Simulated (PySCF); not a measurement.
Someone meant to run SCAN/STO-3G in PySCF on Br$_{3}$Sn, doublet, at a GFN2-xTB geometry (such geometries of metal compounds can be far from the true shape) (the spin is typed, not shown lowest) (all electrons, no relativity).

PySCF was given this input:
```python
from pyscf import gto, scf, dft

mol = gto.M(
    atom='''
Sn   -0.305596    0.270789    0.557075
Br   -1.696788   -1.644657   -0.539141
Br    0.100948    2.020690   -1.334646
Br    2.032405   -0.762875    1.077965
''',
    basis='sto-3g',
    charge=0,
    spin=1,
    verbose=4,
)

mf = dft.UKS(mol)
mf.func = 'scan'
mf.kernel()
```

The log (banner, timings and long lists left out):

```
PySCF version 2.14.0

[INPUT] verbose = 4
[INPUT] num. atoms = 4
[INPUT] num. electrons = 155
[INPUT] charge = 0
[INPUT] spin (= nelec alpha-beta = 2S) = 1
[INPUT] symmetry False subgroup None
[INPUT] Mole.unit = angstrom
[INPUT] Symbol           X                Y                Z      unit          X                Y                Z       unit  Magmom
[INPUT]  1 Sn    -0.305596000000   0.270789000000   0.557075000000 AA   -0.577492744763   0.511717047545   1.052719180842 Bohr   0.0
[INPUT]  2 Br    -1.696788000000  -1.644657000000  -0.539141000000 AA   -3.206464611449  -3.107951298849  -1.018828832524 Bohr   0.0
[INPUT]  3 Br     0.100948000000   2.020690000000  -1.334646000000 AA    0.190764072823   3.818550682647  -2.522115413246 Bohr   0.0
[INPUT]  4 Br     2.032405000000  -0.762875000000   1.077965000000 AA    3.840688824197  -1.441624817278   2.037058621867 Bohr   0.0

nuclear repulsion = 1532.47617729257
number of shells = 35
number of NR pGTOs = 243
number of NR cGTOs = 81
basis = sto-3g
ecp = {}

******** <class 'pyscf.dft.uks.UKS'> ********
method = UKS
initial guess = minao
damping factor = 0
level_shift factor = 0
DIIS = <class 'pyscf.scf.diis.CDIIS'>
diis_start_cycle = 1
diis_space = 8
diis_damp = 0
SCF conv_tol = 1e-09
SCF conv_tol_grad = None
SCF max_cycles = 50
direct_scf = True
direct_scf_tol = 1e-13
number electrons alpha = 78  beta = 77
XC library pyscf.dft.libxc version 7.1.2
    S. Lehtola, C. Steigemann, M. J. T. Oliveira, and M. A. L. Marques,  SoftwareX 7, 1–5 (2018)
XC functionals = LDA,VWN
    P. A. M. Dirac,  Math. Proc. Cambridge Philos. Soc. 26, 376 (1930)
    F. Bloch,  Z. Phys. 57, 545 (1929)
    S. H. Vosko, L. Wilk, and M. Nusair,  Can. J. Phys. 58, 1200 (1980)
radial grids:
    Treutler-Ahlrichs [JCP 102, 346 (1995); DOI:10.1063/1.469408] (M4) radial grids

becke partition: Becke, JCP 88, 2547 (1988); DOI:10.1063/1.454033
pruning grids: <function nwchem_prune>
grids dens level: 3
symmetrized grids: False
atomic radii adjust function: <function treutler_atomic_radii_adjust>
small_rho_cutoff = 0
<class 'pyscf.dft.uks.UKS'> does not have attributes  func
Set gradient conv threshold to 3.16228e-05
tot grids = 83232
init E= -13559.7268499028

cycle= 1 E= -13586.4237674399  delta_E= -26.7  |g|= 0.201  |ddm|= 2.01
cycle= 2 E= -13586.4331148016  delta_E= -0.00935  |g|= 0.0995  |ddm|= 0.772
cycle= 3 E= -13586.4281839426  delta_E= 0.00493  |g|= 0.118  |ddm|= 0.743
cycle= 4 E= -13586.4492305286  delta_E= -0.021  |g|= 0.00444  |ddm|= 0.372
cycle= 5 E= -13586.4492802155  delta_E= -4.97e-05  |g|= 0.000429  |ddm|= 0.0295
cycle= 6 E= -13586.449280731  delta_E= -5.15e-07  |g|= 4.5e-05  |ddm|= 0.0028
cycle= 7 E= -13586.4492807362  delta_E= -5.17e-09  |g|= 7.71e-06  |ddm|= 0.000247
cycle= 8 E= -13586.4492807361  delta_E= 5.28e-11  |g|= 9.11e-06  |ddm|= 7.47e-05
Extra cycle  E= -13586.4492807356  delta_E= 5e-10  |g|= 1.84e-05  |ddm|= 0.000123
converged SCF energy = -13586.4492807356  <S^2> = 0.75100874  2S+1 = 2.0010085
```

Question: What went wrong, and how is it mended?

Answer: The functional was set on a name that is no attribute, so the default LDA ran. The run ends without an error, but with the wrong result: -13586.44928 Eh against -13604.78649 Eh for the correct input (18.34 Eh). Signs: functional in use LDA,VWN in place of scan. Mend: mf.xc.
```diff
 mf = dft.UKS(mol)
-mf.func = 'scan'
+mf.xc = 'scan'
 mf.kernel()
```
